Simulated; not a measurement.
Geometry optimisation of C3H6N3O3V⁻, that is fac-V(H2O)3(CN)3 with one electron more.

```yaml
crystal:
  periodic: [false, false, false]
  atoms:
    - {symbol: V, position_ang: [-0.139091, -0.138220, -0.139233]}
    - {symbol: O, position_ang: [-0.024018, -0.185524, 2.025908]}
    - {symbol: H, position_ang: [0.198129, -1.115178, 2.249528]}
    - {symbol: H, position_ang: [-0.952457, -0.076419, 2.326175]}
    - {symbol: C, position_ang: [0.022449, 0.200124, -2.146858]}
    - {symbol: N, position_ang: [0.279609, 0.571291, -3.239818]}
    - {symbol: O, position_ang: [2.026347, -0.025931, -0.180485]}
    - {symbol: H, position_ang: [2.252806, 0.199372, -1.108684]}
    - {symbol: H, position_ang: [2.324943, -0.955218, -0.074032]}
    - {symbol: C, position_ang: [-2.147274, 0.024532, 0.194893]}
    - {symbol: N, position_ang: [-3.240788, 0.281715, 0.564400]}
    - {symbol: O, position_ang: [-0.177769, 2.026731, -0.018733]}
    - {symbol: H, position_ang: [-1.106255, 2.253405, 0.205196]}
    - {symbol: H, position_ang: [-0.068711, 2.328979, -0.946530]}
    - {symbol: C, position_ang: [0.192194, -2.147459, 0.016907]}
    - {symbol: N, position_ang: [0.559906, -3.242218, 0.271356]}
basis:
  gaussian: {orbitals: def2-SVP}
total_charge: -1
magnetization: {spin_polarized: true, initial_magnetization: 3}
hamiltonian: {xc: pbe, dispersion: d4}
scf: {lower_state_search: "off"}
output: {orbitals: {seedname: orbitals}}
relax: {f_tol: 0.03, max_steps: 70}
```

```sh
$ dft run in.yaml --threads 4 --pin off --events-out ev --progress --plain --max-ram 9574MiB
```

Output, abridged:

```
Functional definition: PBE
mean field -39474.80415396 eV, -1450.6722956748 hartree, gradient 8.7e-6 eV, S^2 3.762092; 0 other end points of the search recorded, 0 dependent functions left out
relax step   1: F+E_penalty+E_count = -39475.26416319 eV  Δ(F+E_penalty+E_count) = +0.000e0 eV  max|allowed force component| = 7.897e-1 eV/Å  Δτ_max = 0.0000 Å  (38 SCF iters, accepted)
mean field -39475.09460397 eV, -1450.6829695159 hartree, gradient 2.1e-6 eV, S^2 3.762726; 0 other end points of the search recorded, 0 dependent functions left out
relax step   2: F+E_penalty+E_count = -39475.55184784 eV  Δ(F+E_penalty+E_count) = -2.877e-1 eV  max|allowed force component| = 7.282e-1 eV/Å  Δτ_max = 0.1948 Å  (30 SCF iters, accepted)
mean field -39475.18434374 eV, -1450.6862673916 hartree, gradient 1.4e-6 eV, S^2 3.763517; 0 other end points of the search recorded, 0 dependent functions left out
relax step   3: F+E_penalty+E_count = -39475.63697835 eV  Δ(F+E_penalty+E_count) = -8.513e-2 eV  max|allowed force component| = 5.662e-1 eV/Å  Δτ_max = 0.0990 Å  (30 SCF iters, accepted)
mean field -39475.21763229 eV, -1450.6874907229 hartree, gradient 2.3e-6 eV, S^2 3.763403; 0 other end points of the search recorded, 0 dependent functions left out
relax step   4: F+E_penalty+E_count = -39475.66877936 eV  Δ(F+E_penalty+E_count) = -3.180e-2 eV  max|allowed force component| = 1.816e-1 eV/Å  Δτ_max = 0.0457 Å  (25 SCF iters, accepted)
mean field -39475.22178501 eV, -1450.6876433326 hartree, gradient 1.9e-6 eV, S^2 3.763369; 0 other end points of the search recorded, 0 dependent functions left out
relax step   5: F+E_penalty+E_count = -39475.67287783 eV  Δ(F+E_penalty+E_count) = -4.098e-3 eV  max|allowed force component| = 2.080e-2 eV/Å  Δτ_max = 0.0141 Å  (24 SCF iters, accepted)
Total energy: -39475.67297324 eV, -1450.7042241943 hartree
Atom 0 at    -0.086649    -0.086241    -0.086801 Å, force    -0.020624    -0.020800    -0.020169 eV/Å
Atom 1 at    -0.061617    -0.245163     2.174019 Å, force     0.008721     0.010835    -0.002416 eV/Å
Atom 2 at     0.082131    -1.216916     2.079775 Å, force    -0.002790    -0.012832    -0.001120 eV/Å
Atom 3 at    -1.045561    -0.169467     2.165961 Å, force    -0.011398    -0.004015    -0.000477 eV/Å
Atom 4 at     0.114556     0.300348    -2.139427 Å, force     0.015290     0.015415     0.002711 eV/Å
Atom 5 at     0.461600     0.761146    -3.178814 Å, force    -0.003635    -0.004870     0.011539 eV/Å
Atom 6 at     2.174658    -0.063651    -0.240012 Å, force    -0.002409     0.009286     0.010031 eV/Å
Atom 7 at     2.082840     0.084057    -1.211417 Å, force    -0.000997    -0.003194    -0.012319 eV/Å
Atom 8 at     2.165195    -1.047874    -0.168227 Å, force    -0.000784    -0.011183    -0.004050 eV/Å
Atom 9 at    -2.140008     0.116131     0.295340 Å, force     0.002358     0.015026     0.015589 eV/Å
Atom 10 at    -3.180115     0.462782     0.754804 Å, force     0.011811    -0.003695    -0.005003 eV/Å
Atom 11 at    -0.237193     2.175141    -0.055972 Å, force     0.011377    -0.002300     0.008715 eV/Å
Atom 12 at    -1.209098     2.084121     0.088739 Å, force    -0.013152    -0.001184    -0.002845 eV/Å
Atom 13 at    -0.162735     2.169181    -1.040029 Å, force    -0.004233    -0.000551    -0.011330 eV/Å
Atom 14 at     0.292408    -2.140826     0.108989 Å, force     0.015421     0.002183     0.014823 eV/Å
Atom 15 at     0.749608    -3.182785     0.453064 Å, force    -0.004955     0.011880    -0.003680 eV/Å
Dipole moment:     0.604137     0.601049     0.604718 e Å
Checks for a lower state left out: stability, starts, cluster_reference, orbital_swaps, neighbouring_geometries, increment
```

Run time 11 s (4 threads of Intel Xeon 6975P-C on a shared host).

The highest occupied level of the relaxed charge -1 quartet lies above zero (up to 0.11 eV). By energy differences its removal costs 3.09 eV (each at its own geometry, to the charge 0 triplet, at PBE0-D4/def2-TZVP). The relaxation made no stability test and no search for a lower SCF solution. No other spin state of charge -1 was run. The name describes the triplet; other states may take another shape.
